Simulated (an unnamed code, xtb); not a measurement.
# Two structures of CH10BNOSi2

We compare I, a singlet given by its coordinates, with II, `BN([SiH3])[SiH2]OC`, a singlet. Both are isolated molecules in the gas phase, relaxed with r2SCAN-D4/def2-SVP; the shapes shown needn't be the lowest conformers.

I (Å):

```xyz
16

C    -0.8572    0.7563    1.9327
B    -0.0305    1.9890   -0.1957
N     2.1063    0.1088   -0.7139
O    -0.0256    0.6555    0.7679
Si    1.3091    1.4421   -1.6171
Si    1.5179   -0.1604    0.8538
H     0.3714    2.8949    0.5229
H    -1.1889    2.1218   -0.5465
H     0.8060    0.8600   -2.9085
H     2.3332    2.4639   -2.0211
H     2.7735   -0.5232   -1.1484
H     2.2067    0.4956    2.0050
H     1.2375   -1.5816    1.2098
H    -1.8725    0.9935    1.5901
H    -0.4907    1.5617    2.5883
H    -0.8547   -0.2083    2.4632
```

Close contacts (Å): C1–O4 1.43, B2–O4 1.65, B2–Si5 2.03, N3–Si5 1.80, N3–Si6 1.70, O4–Si6 1.75, C1–H14 1.10, C1–H15 1.10, C1–H16 1.10, B2–H7 1.22, B2–H8 1.22, N3–H11 1.02, Si5–H9 1.50, Si5–H10 1.50, Si6–H12 1.49, Si6–H13 1.49.

II (Å):

```xyz
16

C     1.1066   -0.4741   -1.3302
B    -1.6679    0.8495    2.9981
N    -1.3505    0.8110    1.6205
O     0.1442    0.0684   -0.4548
Si   -2.3163    1.6258    0.3688
Si    0.0872   -0.1102    1.1980
H    -2.6345    1.4528    3.4037
H    -0.9435    0.2589    3.7772
H    -2.8530    0.6391   -0.6106
H    -3.4455    2.2989    1.0689
H    -1.4988    2.6412   -0.3535
H    -0.0532   -1.5464    1.5798
H     1.3075    0.4569    1.8438
H     2.1234   -0.1049   -1.1009
H     1.1195   -1.5791   -1.2912
H     0.8548   -0.1701   -2.3573
```

Quicker runs give these differences E(II) − E(I): GFN2-xTB −22.8 kcal/mol; HF/STO-3G −5.8 kcal/mol (at GFN2-xTB geometries); r2SCAN-D4/def2-SVP//GFN2-xTB −19.7 kcal/mol.

Task: Estimate E(II) − E(I) at the level CCSD(T)/def2-SVP + ΔMP2/def2-TZVPP.

Result: Calculated at CCSD(T)/def2-SVP + ΔMP2/def2-TZVPP: E(II) − E(I) = −19.9 kcal/mol, so structure II lies lower.

How the difference moves with the method:

```
                             level            geometry  E(II) − E(I) (kcal/mol)  departure from the last row (kcal/mol)  job, with rough time for the two
                          GFN2-xTB            GFN2-xTB                     −22.8                                    −2.9              optimisation
                         HF/STO-3G            GFN2-xTB                      −5.8                                   +14.1              single point, 0.46 s
      r2SCAN-D4/def2-SVP//GFN2-xTB            GFN2-xTB                     −19.7                                    +0.2               single point, 3.4 s
                r2SCAN-D4/def2-SVP  r2SCAN-D4/def2-SVP                     −17.7                                    +2.2             optimisation, 1.9 min
                       HF/def2-SVP  r2SCAN-D4/def2-SVP                     −30.1                                   −10.2           part of the CCSD(T) run
                      MP2/def2-SVP  r2SCAN-D4/def2-SVP                     −21.2                                    −1.3           part of the CCSD(T) run
                  CCSD(T)/def2-SVP  r2SCAN-D4/def2-SVP                     −21.3                                    −1.3                      single point
CCSD(T)/def2-SVP + ΔMP2/def2-TZVPP  r2SCAN-D4/def2-SVP                     −19.9                                                        single point, 41 s
```

None of the levels shown reverses the order. The largest departure from CCSD(T)/def2-SVP + ΔMP2/def2-TZVPP is that of HF/STO-3G, 14.1 kcal/mol. The last row adds to CCSD(T) the change of the MP2 difference between the two basis sets, here +1.3 kcal/mol.

With thermal terms from frequencies at re-optimised GFN2-xTB minima (ideal gas, soft modes damped towards free rotors, one conformer each, 298.15 K, 1 atm): on the last row, ΔE + ΔZPE = −21.9, ΔH = −21.3, ΔG = −22.7 kcal/mol.

The correlated steps freeze 14 core orbitals. Programs: unnamed code, xtb 6.7.1; the last row on 2 threads of Intel(R) Xeon(R) 6975P-C (Granite Rapids) on a shared host.
